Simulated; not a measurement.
Values are calculated unless marked as measured or tabulated.
Ta8+, 65 electrons, occupied as [Kr] 4d10 4f13 5s2 5p3 5d1 (not the ground configuration).

Code: a radial shooting solver on a logarithmic mesh with Libxc functionals. Model: scalar-relativistic Kohn-Sham, LDA (Slater exchange, Perdew-Zunger correlation), spin-polarised, spherical densities, finite nucleus; open shells are filled with parallel spins first (spin-orbit coupling, left out, can overturn this in heavy ions); Fermi nuclear charge, rms radius 5.3507 fm.

Energy parts (eV):
total: -423773.64
kinetic: 465387.19
electron-nucleus: -1038258.01
Hartree: 157297.09
exchange-correlation: -8199.91

Orbitals (lengths in bohr, moments of r in powers of bohr):
orbital  occ.  eigenvalue (eV)   <1/r>
1s up       1        -67422.99   85.33
1s down     1        -67422.61   85.33
2s up       1        -11695.64   19.94
2s down     1        -11695.29   19.94
2p up       3        -10272.79   18.15
2p down     3        -10272.38   18.15
3s up       1        -2780.687   7.380
3s down     1        -2779.809   7.381
3p up       3        -2357.279   6.832
3p down     3        -2356.370   6.833
3d up       5        -1861.407   6.462
3d down     5        -1860.613   6.463
4s up       1        -670.4941   3.141
4s down     1        -668.8891   3.141
4p up       3        -531.1736   2.859
4p down     3        -529.5447   2.860
4d up       5        -352.5331   2.545
4d down     5        -350.7822   2.548
4f up       7        -153.7825   2.076
4f down     6        -151.5746   2.089
5s up       1        -193.3691   1.293
5s down     1        -188.9245   1.299
5p up       3        -155.2743   1.138
5p down     0        -150.6168   1.140
5d up       1        -107.0755  0.9224
5d down     0        -102.6519  0.9127

The highest occupied level is 5d up at -107.08 eV. The configuration is held as typed, so some empty levels lie below it. Spin moment in Bohr magnetons: 5. Summed over all electrons, <r^2> = 20.86 bohr^2, which gives a Langevin (diamagnetic) susceptibility term of -16.5 x 10^-6 cm^3/mol.

Timing: the calculation behind this took 0.22 s on one thread (processor not recorded).
